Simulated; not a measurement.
The numbers below are computed, except where a source is named.
Neutral erbium, 68 electrons, occupied as [Kr] 4d10 4f12 5p6 6s2 6p2 (not the ground configuration). Level of theory: scalar-relativistic Kohn-Sham, r2SCAN, spin-polarised, spherical densities, finite nucleus; open shells are filled with parallel spins first (spin-orbit coupling, left out, can overturn this in heavy ions); meta-GGA in the generalised Kohn-Sham scheme; Fermi nuclear charge, rms radius 5.2516 fm (a radial shooting solver on a logarithmic mesh with Libxc functionals).

Normalised radial functions P(r) = r R(r), r in bohr:

r	5p up	6s down
0.002216	0.0047	0.0325
0.002579	0.0060	0.0360
0.003027	0.0079	0.0400
0.003524	0.0102	0.0438
0.004135	0.0133	0.0478
0.004814	0.0171	0.0515
0.005649	0.0222	0.0551
0.006577	0.0284	0.0579
0.007718	0.0366	0.0599
0.008985	0.0464	0.0605
0.01054	0.0590	0.0592
0.01227	0.0736	0.0557
0.0144	0.0918	0.0491
0.01677	0.1119	0.0395
0.01968	0.1358	0.0256
0.02291	0.1601	0.0088
0.02688	0.1860	-0.0123
0.0313	0.2085	-0.0345
0.03673	0.2263	-0.0581
0.04276	0.2332	-0.0778
0.05018	0.2244	-0.0919
0.05841	0.1955	-0.0951
0.06855	0.1393	-0.0836
0.0798	0.0605	-0.0567
0.09365	-0.0445	-0.0127
0.109	-0.1537	0.0388
0.1279	-0.2580	0.0921
0.1489	-0.3222	0.1283
0.1748	-0.3259	0.1359
0.2035	-0.2518	0.1047
0.2388	-0.0930	0.0327
0.278	0.1092	-0.0581
0.3262	0.3237	-0.1485
0.3798	0.4671	-0.1972
0.4457	0.4951	-0.1831
0.5188	0.3784	-0.1019
0.6088	0.1204	0.0352
0.7088	-0.2006	0.1763
0.8318	-0.5426	0.2889
0.9683	-0.8030	0.3248
1.136	-0.9566	0.2673
1.323	-0.9706	0.1276
1.552	-0.8636	-0.0784
1.807	-0.6879	-0.2884
2.121	-0.4797	-0.4812
2.469	-0.3029	-0.6038
2.897	-0.1669	-0.6474
3.373	-0.0859	-0.6049
3.958	-0.0364	-0.4963
4.608	-0.0137	-0.3673
5.407	-0.0041	-0.2363
6.295	-0.0011	-0.1368
7.387	-0.0002	-0.0671
8.6	0.0000	-0.0292
10.09	0.0000	-0.0103
11.75	0.0000	-0.0032
13.79	0.0000	-0.0007

5p up: eigenvalue -39.458 eV, 3 radial nodes at r = 0.0878, 0.257, 0.646 bohr, <r> = 1.42 bohr, 90 % of the charge inside 2.06 bohr. 6s down: eigenvalue -6.868 eV, 5 radial nodes at r = 0.0246, 0.0974, 0.253, 0.586, 1.47 bohr, <r> = 3.27 bohr, 90 % of the charge inside 4.74 bohr.

Timing: the calculation behind this took 0.25 s of wall time on one thread of Arm Neoverse V2. The host was shared with other jobs, which can slow a run.
